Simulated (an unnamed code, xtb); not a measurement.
One start, two levels: C3H5BN (charge +1), drawn as B1=CCN[CH+]1.

```xyz
10

B     -1.5479     0.3172     0.3121
C     -0.5344     0.9311    -0.7466
C      0.6482     0.1077    -0.6006
N      0.6889    -0.4901     0.6867
C     -0.6108    -0.9389     0.9694
H     -0.8188     1.7500    -1.3384
H      1.5486     0.7095    -0.8198
H      0.6144    -0.7259    -1.3536
H      1.0391     0.1230     1.4489
H     -1.0273    -1.7836     1.4419
```
Charge +1, spin multiplicity 1.

With GFN2-xTB (xtb) the first stationary point (minimum) lies 314.8 kJ/mol below the start; the intended bonds are there; point group Cs.

What does PBE0-D3(BJ)/def2-TZVP, restricted in the unnamed code give from the same start?

The same connectivity: the first stationary point (minimum) lies 366.0 kJ/mol below the start; the intended bonds are there; point group Cs.
Bonds (Å): B1–C2 1.389, B1–C5 1.493, C2–C3 1.512, C2–H6 1.077, C3–N4 1.461, C3–H7 1.097, C3–H8 1.097, N4–C5 1.307, N4–H9 1.013, C5–H10 1.082; angles (°): C2–B1–C5 120.7, B1–C2–C3 96.1, B1–C2–H6 143.4, C3–C2–H6 120.5, C2–C3–N4 109.4, C2–C3–H7 111.0, C2–C3–H8 111.0, N4–C3–H7 108.5, N4–C3–H8 108.5, H7–C3–H8 108.4, C3–N4–C5 114.0, C3–N4–H9 121.5, C5–N4–H9 124.5, B1–C5–N4 99.8 (the first ones only). PBE0-D3(BJ): Another start of this set ends 193.5 kJ/mol lower at this level (B1C=CC=[NH+]1; Cs). Bonds are judged by distance (1.2 times the sum of covalent radii, 1.32 for bridging hydrogen, 1.5 where pieces are held stiffly; atoms across a flat four-ring of two O, N, S or halogen bridges, and doubly bridged s-block atoms, are not joined).
